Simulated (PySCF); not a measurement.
**NMR parameters of Cu(NCMe)Me**

Cu(NCMe)Me, C3H6CuN.

Geometry (Å), atoms numbered from 1 in this order:
```xyz
11

Cu    0.019   -0.001   -1.369
N     0.021   -0.002    0.510
C     0.013   -0.006    1.665
C     0.001   -0.012    3.112
H    -0.555    0.859    3.487
H     1.030    0.026    3.498
H    -0.485   -0.928    3.480
C     0.014   -0.004   -3.280
H    -1.012   -0.017   -3.689
H     0.535   -0.889   -3.689
H     0.517    0.887   -3.695
```

GIAO calculations in PySCF on the PBE0-D3(BJ)/def2-SVP structure: isolated species, non-relativistic, equivalent atoms averaged; basis pcSseg-1 (pcSseg-2 on Cu).

**Question.** Give the isotropic shieldings (ppm) with B3LYP, PBE, PBE0.

**Answer.** 
```csv
atoms,environment,B3LYP,PBE,PBE0
Cu1,"Cu bonded to C, N",801,578,861
N2,"nitrogen bonded to C, Cu",22.9,34.9,26.7
C3,"carbon bonded to C, N",70.7,80.3,73.2
C4,"carbon bonded to C, 3 H",178.4,178.9,183.0
C8,"carbon bonded to Cu, 3 H",201.7,199.9,207.2
H5/H6/H7,hydrogen on a carbon bonded to C,29.31,29.16,29.18
H9/H10/H11,hydrogen on a carbon bonded to Cu,32.45,32.18,32.39
HOMO–LUMO gap (eV),–,4.54,3.03,4.92
```

**Question.** And the chemical shifts, against references computed in the same way?

**Answer.** 
```tsv
atoms	nucleus, reference	B3LYP	PBE	PBE0
N2	¹⁵N, NH3	240.6	230.1	238.9
C3	¹³C, TMS	108.6	99.8	111.2
C4	¹³C, TMS	0.8	1.1	1.4
C8	¹³C, TMS	-22.5	-19.9	-22.8
H5/H6/H7	¹H, TMS	2.07	2.04	2.08
H9/H10/H11	¹H, TMS	-1.06	-0.98	-1.13
```

**Question.** Which part of the shielding of Cu1 depends on the functional?

**Answer.** Diamagnetic: B3LYP 2406, PBE 2405, PBE0 2407 ppm; paramagnetic: B3LYP -1605, PBE -1827, PBE0 -1546 ppm. The diamagnetic part, set mainly by inner electrons, hardly moves; the paramagnetic part goes with low-lying magnetically allowed excitations and carries the spread.

**Question.** What couplings does PBE/pcJ-1 (pcSseg-1 on Cu) (spin–dipole term only in couplings to heteroatoms) give?

**Answer.** ¹J(C4,H5) = 131.4, ¹J(C8,H9) = 116.7, ¹J(C3,C4) = 64.1, ¹J(N2,C3) = -31.1, ²J(H5,H6) = -16.2, ²J(H9,H10) = -11.6, ²J(N2,C8) = -10.5, ²J(C3,H5) = -8.7, ³J(C3,C8) = 3.4 Hz (averaged over equivalent pairs; isotopes ¹³C, ¹H, ¹⁵N).

Experimental scales use liquid or dissolved standards, which lie at an offset from isolated NH3 (liquid NH3: subtract about 20 ppm). Unscaled 15N shifts of sp2 nitrogen come out 20 to 40 ppm too high even then.

Wall time of the runs with 11 atoms in the input: B3LYP/pcSseg-1 Cu:pcSseg-2 NMR shielding, 21 s; PBE/pcSseg-1 Cu:pcSseg-2 NMR shielding, 28 s; PBE0/pcSseg-1 Cu:pcSseg-2 NMR shielding, 29 s; PBE/pcJ-1 Cu:pcSseg-1 indirect spin-spin coupling, 30 s. They ran on one thread of Arm Neoverse V2. Each time covers all that its run computed. The hosts were shared, so the times are rough.
